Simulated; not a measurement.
All-electron atom: the copper ion Cu15+ in [Ne] 3s2 3p2. Calculated with a radial shooting solver on a logarithmic mesh with Libxc functionals: scalar-relativistic Kohn-Sham, PBE, spin-polarised, spherical densities, finite nucleus; open shells are filled with parallel spins first; Fermi nuclear charge, rms radius 3.8823 fm.

Unscreened Slater integrals over Kohn-Sham orbitals (eV). They are taken over the spin-up orbitals. Empty in this configuration: 3d.

F0(3p,3p): 41.059
F2(3p,3p): 20.845
F0(3p,3s): 40.737
G1(3p,3s): 26.820
F0(3p,2p): 54.585
F2(3p,2p): 13.028
G0(3p,2p): 5.2502
G2(3p,2p): 5.6539
F0(3p,2s): 53.139
G1(3p,2s): 4.1075
F0(3p,3d): 42.415
F2(3p,3d): 20.813
G1(3p,3d): 23.239
G3(3p,3d): 15.295
F0(3s,3s): 40.500
F0(3s,2p): 53.169
G1(3s,2p): 5.2295
F0(3s,2s): 52.141
G0(3s,2s): 4.1572
F0(3s,3d): 42.102
G2(3s,3d): 17.795
F0(2p,2p): 121.64
F2(2p,2p): 57.530
F0(2p,2s): 111.87
G1(2p,2s): 64.284
F0(2p,3d): 57.298
F2(2p,3d): 15.647
G1(2p,3d): 13.717
G3(2p,3d): 7.8683
F0(2s,2s): 105.60
F0(2s,3d): 56.760
G2(2s,3d): 12.714
F0(3d,3d): 44.739
F2(3d,3d): 22.981
F4(3d,3d): 14.834

Derived for the open shells (J is the average intra-shell exchange parameter used in DFT+U). 3p: J = F2/5 = 4.169 eV; in LS coupling 1D lies 6 F2/25 = 5.003 eV above 3P.

The run behind this needed 0.16 s of wall time on one thread (processor not recorded).
